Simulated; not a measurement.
C$_{2}$H$_{9}$BSi$_{2}$ (`BC(=C)[SiH2][SiH3]`). Total charge 0; spin multiplicity 1. Geometry: relaxed with PBE0-D4/def2-TZVP. It is one conformer, not always the lowest.

```xyz
14

B     0.663    1.919    0.226
C    -0.447    0.875    0.467
C    -1.723    1.296    0.414
Si   -0.037   -0.926    0.767
Si    0.903   -1.871   -1.159
H     0.359    3.069    0.078
H     1.820    1.611    0.179
H    -1.960    2.341    0.222
H    -2.575    0.632    0.554
H    -1.272   -1.676    1.139
H     0.940   -1.044    1.886
H    -0.089   -1.856   -2.269
H     2.096   -1.091   -1.588
H     1.319   -3.279   -0.915
```

Task: What is the dipole moment at B3LYP/def2-TZVPP? (Best estimate.)

Result: the program gave: 1.31 D, with components (-1.28, 0.25, 0.17) D in this frame, pointing from negative to positive charge.

Task: And with PBE, r2SCAN, ωB97M-V? (An estimate is asked.)

Result: Computed: PBE 1.31 D, r2SCAN 1.32 D, ωB97M-V 1.34 D.

Task: Give the Mulliken charges with B3LYP, PBE, r2SCAN in def2-TZVPP. (An estimate is asked.)

Result: The calculation gave: 
| atom | B3LYP | PBE | r2SCAN |
| --- | --- | --- | --- |
| B1 | -0.09 | -0.09 | 0.01 |
| C2 | -0.13 | -0.05 | -0.20 |
| C3 | -0.13 | -0.12 | -0.04 |
| Si4 | 0.24 | 0.17 | 0.25 |
| Si5 | 0.15 | 0.10 | 0.17 |
| H6 | 0.02 | 0.01 | -0.01 |
| H7 | 0.03 | 0.02 | 0.00 |
| H8 | 0.11 | 0.10 | 0.09 |
| H9 | 0.12 | 0.10 | 0.09 |
| H10 | -0.08 | -0.07 | -0.09 |
| H11 | -0.07 | -0.05 | -0.07 |
| H12 | -0.06 | -0.04 | -0.06 |
| H13 | -0.05 | -0.04 | -0.06 |
| H14 | -0.06 | -0.04 | -0.07 |

B3LYP here is the variant with VWN-RPA as its local correlation; programs differ in this.

Wall times of runs on this molecule (14 atoms): PBE0-D4/def2-TZVPP single point, 5.5 s; wB97M-V/def2-TZVPP single point, 21 s; PBE0-D4/def2-TZVP relaxation, 49 s. They ran on 4 threads of Arm Neoverse V1. The hosts were shared, and the program was a development build.
